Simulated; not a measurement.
Ligand-field states of TiMe3 (C3H9Ti) at its PBE-D4/def2-SVP geometry (relaxed as a doublet).

```csv
atom,x (Å),y (Å),z (Å)
Ti1,-0.2230,-0.3842,-0.0403
C2,1.4877,-0.9630,0.9796
H3,1.5648,-0.4858,1.9801
H4,2.4151,-0.7606,0.4021
H5,1.3978,-2.0682,1.1234
C6,0.0643,0.1770,-2.0162
H7,-0.4162,1.1496,-2.2562
H8,-0.4237,-0.6176,-2.6332
H9,1.1404,0.2199,-2.2901
C10,-1.5498,0.7907,1.0373
H11,-1.8893,1.6792,0.4627
H12,-1.1299,1.1205,2.0117
H13,-2.4382,0.1425,1.2391
```

CASSCF(1,5) on the Ti 3d shell in def2-SVP, averaged with equal weights over 5 doublets, then SC-NEVPT2; no spin–orbit coupling. The space holds no ligand orbitals and no second d shell, so covalent complexes are described poorly.

(1) Estimate the states' energies above the lowest.

## Answers

(1) 
```tsv
state	CASSCF (eV)	NEVPT2 (eV)
doublet 1	0.00	0.00
doublet 2	0.40	0.45
doublet 3	0.40	0.45
doublet 4	2.06	2.16
doublet 5	2.06	2.16
```
The lowest NEVPT2 state is a doublet. Run time 6 s (4 threads of Arm Neoverse V1 on a shared host).
